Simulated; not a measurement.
Stretching the Se4–H5 bond in GaH3Se (SMILES [GaH2][SeH]) (multiplicity 1 held, fragments rigid). Energies count from the point at 1.471 Å.
Geometry at that point (charge 0, multiplicity 1):
```xyz
5

Ga     0.275     0.011    -1.153
H     -0.804    -0.576    -2.117
H      1.662     0.604    -1.556
Se    -0.304    -0.028     1.114
H      0.957     0.590     1.552
```

R- and RO- levels are restricted; in cc, def2 and unpolarised 6-31G sets they are followed outwards from rest. Unrestricted levels (U-) break spin symmetry where that is lower. Active spaces are followed from a long bond inwards. Levels need not reach the same state.

Frozen-core correlation. Filled d and f shells under p-block atoms count as core.

The values were computed with an electronic-structure code (Gaussian orbitals). Each number belongs to the level named beside it.

```
level                                energy at R = 4.709 Å (kcal/mol)
-----------------------------------  --------------------------------
R-HF/cc-pVDZ                                                   173.07
U-CCSD/cc-pVDZ                                                  77.64
R-CCSD(T)/cc-pVDZ                                               70.11
U-CCSD(T)/cc-pVDZ                                               78.30
R-CCSDT/cc-pVDZ                                                 78.76
R-CCSDT(Q)/cc-pVDZ                                              77.82
CASSCF(4,3)/cc-pVDZ                                             70.67
SC-NEVPT2 on CASSCF(4,3)/cc-pVDZ                                  ___
FIC-MRCISD+Q on CASSCF(4,3)/cc-pVDZ                             78.18
```

At this distance R-CCSD(T) has dropped well below the other coupled-cluster levels: its 70.11 kcal/mol is a failure of perturbative triples on a closed-shell reference for a broken bond, not the bond's true energy.

Problem. Fill in the missing entries.

Solution. 
- SC-NEVPT2 on CASSCF(4,3)/cc-pVDZ, energy at R = 4.709 Å (kcal/mol): 75.81

Doubts at one or more of the structures used: a restricted determinant that unrestricted orbitals would lower (R-HF/cc-pVDZ, R-CCSD(T)/cc-pVDZ, R-CCSDT/cc-pVDZ, R-CCSDT(Q)/cc-pVDZ); a spin-contaminated determinant (U-CCSD/cc-pVDZ, U-CCSD(T)/cc-pVDZ); other coupled-cluster roots lie near (R-CCSD(T)/cc-pVDZ, R-CCSDT/cc-pVDZ, R-CCSDT(Q)/cc-pVDZ); active orbitals that take no part (CASSCF(4,3)/cc-pVDZ, SC-NEVPT2 on CASSCF(4,3)/cc-pVDZ, FIC-MRCISD+Q on CASSCF(4,3)/cc-pVDZ).

The program is a quantum-chemistry and plane-wave code.
